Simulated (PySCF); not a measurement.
Compound: C6H11N3OSi.
Bonds: C1–C2, C2–C3, C3–N4, N4–N5 (aromatic), N5–C6 (aromatic), C6–Si7, C6–C8 (aromatic), C8–C9, C9–O10 (double), C8–N11 (aromatic), N4–N11 (aromatic). Hydrogens: H12, H13, H14 on C1; H15, H16 on C2; H17, H18 on C3; H19, H20, H21 on Si7; H22 on C9.

NICS is the negative of the GIAO shielding at a point without a nucleus: at the ring centre (0) and 1 Å above and below it (1); zz is the component along the ring normal. Level: GIAO PBE0/pcSseg-1 (PySCF, non-relativistic, gas phase) on the GFN2-xTB geometry, one conformer.

Ring bond lengths (Å), with Mayer bond orders in brackets: N4–N5 1.318 (1.22), N5–C6 1.324 (1.47), C6–C8 1.415 (1.24), C8–N11 1.337 (1.38), N11–N4 1.301 (1.28).

Q: Give the NICS values of each ring in ppm.

A: 
```tsv
ring	type	NICS(0)	NICS(1), two faces	NICS(1)zz, two faces	rms pucker (Å)	centre to ring atoms, mean (Å)
N4–N5–C6–C8–N11	5-membered ring with 3 N; formal bonds all aromatic	-12.0	-13.1 / -13.2	-31.2 / -32.3	0.00	1.14
```

Q: What can be read from them?

A: 
- N4–N5–C6–C8–N11: mean NICS(1)zz -31.8 ppm, shielded, aromatic by this magnetic criterion (flat ring, no four-coordinate atom).

Q: What does the geometric index give? HOMA = 1 − mean of α(R − Ropt)² over the ring bonds, with Krygowski's 1993 parameters (CC: Ropt 1.388 Å, α 257.7 Å⁻²; CN: Ropt 1.334 Å, α 93.52 Å⁻²; NN: Ropt 1.309 Å, α 130.33 Å⁻²).

A: 
- N4–N5–C6–C8–N11: HOMA 0.96; the largest term is that of C6–C8, α(R − Ropt)² = 0.19. The geometric and the magnetic index point the same way.

Q: At the first NICS(1) probe listed for ring N4–N5–C6–C8–N11, 1 Å off the ring, how large is the induced field along the normal in 9.4 T applied along it?

A: NICSzz × B0 = -31.2 ppm × 9.4 T = -293 μT, against the applied field.

Q: List the ring angles and the Hirshfeld charges of the ring atoms.

A: 
- N4–N5–C6–C8–N11: N4 115.4° (+0.117 e), N5 105.5° (-0.113 e), C6 106.5° (-0.065 e), C8 108.4° (-0.007 e), N11 104.1° (-0.111 e); sum 540.0° against 540° for a flat convex ring.

Shape of the structure used: `[CH3:1][CH2:2][CH2:3][n:4]1[n:5][c:6]([SiH3:7])[c:8]([CH:9]=[O:10])[n:11]1`: C1–C2–C3–N4 -67°, C2–C3–N4–N5 103°, C6–C8–C9–O10 0°.

Cost: the PBE0/pcSseg-1 NMR shielding run behind this (22 atoms in its input) took 50 s of wall time on one thread of Arm Neoverse V2, with a peak memory of 1.1 GiB. The host was shared with other jobs.
